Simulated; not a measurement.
Species: the nickel ion Ni+. Configuration: [Ar] 3d9.

Calculated with a radial shooting solver on a logarithmic mesh with Libxc functionals: scalar-relativistic Kohn-Sham, PBE, spin-unpolarised, spherical densities, point nucleus.

Energy parts (eV):
total: -41369.606
kinetic: 41943.788
electron-nucleus: -99197.146
Hartree: 17606.408
exchange-correlation: -1722.656

Orbitals (lengths in bohr, moments of r in powers of bohr; <r^-3> diverges for s and p1/2):
orbital	occ.	eigenvalue (eV)	<r^-3>
1s	2	-8215.584	-
2s	2	-984.3619	-
2p	6	-847.2925	624.4
3s	2	-114.3287	-
3p	6	-74.8233	78.13
3d	9	-12.9631	6.453

The highest occupied level is 3d at -12.963 eV. The density falls to 0.001 e/bohr^3 at r = 3.38 bohr. Summed over all electrons, <r^2> = 20.43 bohr^2, which gives a Langevin (diamagnetic) susceptibility term of -16.2 x 10^-6 cm^3/mol.

Time and hardware: the run behind this took 0.07 s (wall time) on one thread (processor not recorded).
